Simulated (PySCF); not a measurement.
All of these have the formula C3H3FN2S. Computed with TDDFT PBE0/def2-SVPD, vertical, gas phase, core orbitals frozen in the response (PySCF 2.14.0, density-fitted response routines). Geometries: GFN2-xTB; one conformer of each isolated species. Triplets are in the Tamm–Dancoff approximation.

A. `FCc1nscn1`
B. `n1c(C)nc(F)s1`
C. `N#C[C@@H](F)C(N)=S`

Lowest singlet levels (six at most, fewer where fewer were computed) with oscillator strengths:

1. 5.53 eV (f 0.001); 5.74 eV (f 0.000); 5.87 eV (f 0.093); 6.50 eV (f 0.002); 6.60 eV (f 0.014); 6.86 eV (f 0.013); T1 4.05 eV
2. 3.31 eV (f 0.000); 4.94 eV (f 0.087); 5.44 eV (f 0.123); 5.87 eV (f 0.013); 6.17 eV (f 0.065); 6.40 eV (f 0.040); T1 2.95 eV
3. 5.12 eV (f 0.001); 5.91 eV (f 0.084); 5.93 eV (f 0.012); 6.34 eV (f 0.000); 6.69 eV (f 0.017); 6.80 eV (f 0.003); T1 4.04 eV

**Question.** Which spectrum belongs to which structure?

**Answer.** 1 = B, 2 = C, 3 = A.
- A: S1 at 5.12 eV, HOMO-1→LUMO (99%); Löwdin shares by element: HOMO sulfur 36%, carbon 36% or more, nitrogen 16% or more; LUMO nitrogen 32%, sulfur 25%, carbon 24% or more (atoms not listed hold the other 19%); HOMO -8.38 and LUMO -1.73 eV.
- B: S1 at 5.53 eV, HOMO-1→LUMO (97%); Löwdin shares by element: HOMO sulfur 33%, carbon 30% or more, nitrogen 21% or more (atoms not listed hold the other 16%); LUMO nitrogen 29%, carbon 25% or more, sulfur 24% (atoms not listed hold the other 22%); HOMO -7.89 and LUMO -1.27 eV; point group Cs, 1 of its 6 listed states under f = 0.0005.
- C: S1 at 3.31 eV, HOMO→LUMO (99%); S1 has the pattern of n→π* at C=S; HOMO -7.06 and LUMO -2.07 eV.

Run times: 3 timed runs behind this (TDDFT PBE0/def2-SVPD; inputs of 10 atoms) needed 13 to 23 s of wall time each, on one thread of various Arm Neoverse and Intel Xeon processors. The hosts were shared with other jobs.
